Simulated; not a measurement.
A set of 12 reactions (ligand exchange), with CCSD(T)/CBS values in kJ/mol:

```csv
reaction,ΔE
`BCOC#N` + `C#C[SiH2]O` → `BO[SiH2]C#C` + `COC#N`,-133.4
`[NH2][Al]([F])[F]` + CH₃SH → `C[S][Al]([F])[F]` + NH₃,-11.9
`BO[SiH2]F` + `BO` → `BOB` + `O[SiH2]F`,24.0
`Cl[SiH2]Br` + H₂Se → `Cl[SiH2][SeH]` + HBr,34.1
`[F][Ge]([SiH3])([SH])[Cl]` + HCl → `[F][Ge]([SH])([Cl])[Cl]` + SiH₄,-43.2
`O[SiH2][O][GeH3]` + CH₃OH → `CO[SiH2][O][GeH3]` + H₂O,-1.0
`FC(F)(F)C[O][Hf]([F])([F])[F]` + HI → `[F][Hf]([F])([F])[I]` + `OCC(F)(F)F`,-9.9
`F[SiH2]OBS` + `C=C(S)S` → `C=C(S)S[SiH2]F` + `OBS`,43.5
`[SiH3][CH2][AlH][SiH3]` + HBr → `[SiH3][AlH][Br]` + `C[SiH3]`,-164.0
`[CH3][Zn][TeH]` + CH₃OH → `C[O][Zn][CH3]` + H₂Te,90.1
`OBOCO` + `OCS` → `OBSCO` + `OCO`,42.9
`Cl[SiH2][NH][GeH3]` + `C[NH][GeH2][Cl]` → `C[N]([SiH2]Cl)[GeH2][Cl]` + `[NH2][GeH3]`,6.9
```

Isolated molecules relaxed with PBE0-D4/def2-TZVP; ΔE leaves out vibrations. CCSD(T)/CBS is the MP2 limit (def2-TZVPP, def2-QZVPP) plus CCSD(T) − MP2 in def2-TZVPP, frozen cores. This one scheme is used for every species. DFT in def2-TZVPP. B3LYP here is the variant with VWN-RPA as its local correlation; programs differ in this. def2 core potentials past Kr. For Br, Ge, Hf, I, Se, Te outer-core shells are correlated without core-valence functions, which leaves a few kJ/mol of doubt a bond. Scalar relativity is left out up to krypton. One conformer a species, not always the lowest.

Problem. Give the mean, mean absolute and largest difference (level minus CCSD(T)/CBS, kJ/mol) for: PBE-D4, r2SCAN-D4, B3LYP-D4, ωB97M-V, PBE0, B3LYP, HF/def2-TZVPP, SCS-MP2/def2-TZVPP, CCSD(T)/def2-TZVPP, HF/def2-QZVPP, MP2/def2-QZVPP, SCS-MP2/def2-QZVPP, HF/CBS(def2), MP2/CBS(def2). (Estimate.)

Solution. The program gave:
| level | mean | mean absolute | largest |
| --- | --- | --- | --- |
| PBE-D4 | -0.9 | 6.1 | -14.6 |
| r2SCAN-D4 | -0.9 | 2.9 | -7.4 |
| B3LYP-D4 | 0.8 | 2.6 | 7.9 |
| ωB97M-V | 0.6 | 2.4 | -6.5 |
| PBE0 | 0.2 | 3.7 | -6.8 |
| B3LYP | 2.2 | 5.0 | 8.3 |
| HF/def2-TZVPP | 2.2 | 11.8 | 23.4 |
| SCS-MP2/def2-TZVPP | -0.7 | 4.2 | -12.3 |
| CCSD(T)/def2-TZVPP | 0.0 | 3.2 | -9.8 |
| HF/def2-QZVPP | 2.3 | 11.9 | 25.4 |
| MP2/def2-QZVPP | -1.9 | 2.1 | -7.3 |
| SCS-MP2/def2-QZVPP | -0.7 | 3.1 | -9.8 |
| HF/CBS(def2) | 2.4 | 12.0 | 25.7 |
| MP2/CBS(def2) | -1.9 | 2.8 | -7.2 |

The largest T1 diagnostic in the set is 0.015, for `C[O][Zn][CH3]` (customary mark 0.02).

CCSD(T)/CBS is a level of theory with its own doubt, and the functionals carry their triple-zeta basis error, so these figures describe this set and don't rank the functionals.

Wall times of runs on species here (2 to 13 atoms): PBE-D4/def2-TZVPP single point (46 runs), 0.25 to 6 s each on 2 to 4 threads, plus one NVIDIA H100 GPU for 3 of the runs; r2SCAN-D4/def2-TZVPP single point (46 runs), 0.45 to 14 s each on 2 to 4 threads, plus one NVIDIA H100 GPU for 3 of the runs; PBE0-D4/def2-TZVP relaxation (46 runs), 0.65 s to 2.5 min each on 2 to 4 threads, plus one NVIDIA H100 GPU for 4 of the runs; PBE0-D4/def2-TZVP vibrational analysis (37 runs), 0.8 s to 4.4 min each on 2 to 4 threads, plus one NVIDIA H100 GPU for 2 of the runs. They ran on various AMD EPYC, Arm Neoverse and Intel Xeon processors (where recorded). Some hosts and some GPUs were shared, and the program was a development build.
